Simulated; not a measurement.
Polarisabilities and homonuclear dispersion coefficients (atomic units). Calculated with a radial shooting solver on a logarithmic mesh with Libxc functionals: scalar-relativistic Kohn-Sham, LDA (Slater exchange, VWN5 correlation), spin-polarised, spherical densities, finite nucleus; open shells are filled with parallel spins first (spin-orbit coupling, left out, can overturn this in heavy ions); Fermi nuclear charge, rms radius of each element as measured or else 0.836 A^(1/3) + 0.57 fm. Response by self-consistent Sternheimer equations with the Hartree and adiabatic LDA kernel, the relativistic mass of each level held fixed and spin-orbit coupling left out. "Uncoupled" leaves out the induced potential. Quadrupole and octupole values are given only where no p, d or f shell is open.

| species | configuration | alpha1 (bohr^3) | alpha1, uncoupled | alpha2 (bohr^5) | alpha3 (bohr^7) | C6 | C8 | recommended alpha1 |
|---|---|---|---|---|---|---|---|---|
| Cu | [Ar] 3d10 4s1 | 39.09 | 59.51 | 389.8 | 5776 | 249.5 | 11470 | 46.5 +/- 0.5 |
| Zn+ | [Ar] 3d10 4s1 | 16.02 | 22.87 | 66.10 | 589.8 | 66.93 | 1633 | - |
| Ga2+ | [Ar] 3d10 4s1 | 8.888 | 12.21 | 23.51 | 138.0 | 27.38 | 450.7 | - |
| Ge3+ | [Ar] 3d10 4s1 | 5.643 | 7.556 | 10.81 | 46.06 | 13.65 | 167.6 | - |
| As4+ | [Ar] 3d10 4s1 | 3.878 | 5.099 | 5.747 | 18.85 | 7.656 | 74.23 | - |
| Se5+ | [Ar] 3d10 4s1 | 2.809 | 3.644 | 3.356 | 8.810 | 4.651 | 36.91 | - |
| Br6+ | [Ar] 3d10 4s1 | 2.113 | 2.712 | 2.095 | 4.525 | 2.994 | 19.94 | - |
| Kr7+ | [Ar] 3d10 4s1 | 1.637 | 2.082 | 1.374 | 2.494 | 2.013 | 11.47 | - |
| Rb8+ | [Ar] 3d10 4s1 | 1.296 | 1.636 | 0.9371 | 1.453 | 1.402 | 6.930 | - |

Recommended values: Schwerdtfeger and Nagle, table of static dipole polarisabilities (2023 update), measured or computed.

Timing: 9 timed runs behind this took 0.52 to 0.61 s of wall time each (median 0.53 s), on one thread (processor not recorded).
